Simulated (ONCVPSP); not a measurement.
How hard is this uranium ONCV potential?

ONCVPSP 4.0.1 input, shortened (lines: element, Z, core and valence counts, functional; n l f; lmax; l rc ep ncon nbas qcut; lloc lpopt rc5 dvloc0; l nproj debl; icmod fcfact rcfact), PW91, scalar-relativistic:

```
  U 92.00   13    5  -109134      upf
    1    0    2.00
    2    0    2.00
    2    1    6.00
    3    0    2.00
    3    1    6.00
    3    2   10.00
    4    0    2.00
    4    1    6.00
    4    2   10.00
    4    3   14.00
    5    0    2.00
    5    1    6.00
    5    2   10.00
    5    3    3.00
    6    0    2.00
    6    1    6.00
    6    2    1.00
    7    0    2.00
    3
    0    2.50    0.00    4    7    3.70
    1    2.70    0.00    4    8    6.10
    2    3.40    0.00    3    8    5.60
    3    2.00    0.00    4    8    7.40
    4    4    1.70    6.00
    0    2    0.80
    1    1    1.80
    2    3    1.50
    3    2    3.20
    0    0.00    0.00
```

Question: For each optimised wave give the share of its norm inside rc, the residual kinetic energy above qcut (Ha) and the cutoffs (Ha) for errors of 10, 1, 0.1 and 0.01 mHa per electron.

Answer:

```csv
wave,norm inside rc,residual KE,10 mHa,1 mHa,0.1 mHa,0.01 mHa
6s,0.972,3.6e-04,2.4,5.7,16.1,21.5
7s,0.098,6.0e-04,2.2,6.2,14.9,26.0
6p,0.915,1.3e-08,3.9,9.3,12.0,13.9
6d,0.620,3.2e-10,3.3,4.7,5.7,8.3
d projector 2,0.325,8.5e-09,4.4,6.1,10.0,11.2
d projector 3,0.159,1.0e-07,5.2,6.1,11.8,13.3
5f,0.807,2.0e-04,21.6,25.2,35.4,69.1
f projector 2,0.248,3.5e-03,25.4,40.1,82.8,95.8
```

The occupied waves need 25 Ha and 35 Ha for 1 and 0.1 mHa. 1 of 4 tests not solved or not reliable.

The ONCVPSP run behind this took 6.5 s of wall time on one thread (processor not recorded).
